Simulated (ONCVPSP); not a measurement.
polonium: ONCV pseudisation with PBEsol, scalar-relativistic reference atom.

* Element: Po (Z = 84)
* Generator: ONCVPSP 4.0.1
* Type: optimised norm-conserving Vanderbilt (ONCV)
* Functional: PBEsol
* Relativity: scalar-relativistic
* Frozen core: [Xe] 4f14
* Valence charge: 16
* Reference configuration: 5d10 6s1 6p5
* Partial waves: 6s: rc 1.75 bohr, ncon 4, nbas 8, qcut 2.9 1/bohr, 3 projectors, debl 3 Ha; 6p: rc 2.25 bohr, ncon 5, nbas 9, qcut 4 1/bohr, 2 projectors, debl 2.5 Ha; 5d: rc 1.45 bohr, ncon 4, nbas 9, qcut 13.2 1/bohr, 2 projectors, debl 0.4 Ha
* Local potential: polynomial inside 1.30 bohr (lpopt 5, dvloc0 6 Ha)
* Core correction: Teter function, fcfact 2.5, rcfact 1

In the d channel the program set the typed energies aside and used -1.278, 0.250 Ha.

All-electron outer shells of the reference configuration (PBEsol, scalar-relativistic, ld1.x):

| shell | level (eV) | outermost node (bohr) | outermost maximum (bohr) |
| --- | --- | --- | --- |
| 5s | -173.63 | 0.43 | 0.76 |
| 5p | -107.84 | 0.47 | 0.83 |
| 5d | -34.78 | 0.50 | 0.99 |
| 6s | -17.95 | 0.96 | 1.77 |
| 6p | -6.29 | 1.10 | 2.27 |

**Question.** Does the generator finish with these settings?

**Answer.** Yes, a potential is produced and its reference levels are reproduced.

**Question.** Estimate the cutoffs (Ha) at which the residual kinetic energy of the hardest occupied pseudo-wave falls to 1 and 0.1 mHa per electron.

**Answer.** 41 Ha and 54 Ha.

**Question.** What does a ghost test show?

**Answer.** Ghosts flagged at negative energy: s at -508189.0 eV; GHOST(+) flagged for p at 83.6 eV, s at 139.2 eV, s at 484.4 eV. A true bound ghost makes a file unfit for plane-wave use.

**Question.** Which valence shell sets the plane-wave cutoff?

**Answer.** 6s: 41 Ha for 1 mHa per electron, against 28 Ha for 5d.

**Question.** Tests: 5d10 6s2 6p4; 5d10 6s2 6p3; 5d10 6s2 6p2; 5d10 6s2 6p1. Which has the largest error in its energy relative to the reference configuration, and how large is it?

**Answer.** 5d10 6s2 6p1, with -50 meV (all-electron minus pseudo) on +40.37 eV.

Run time: the ONCVPSP run behind this took 4.7 s (wall time) on one thread (processor not recorded).
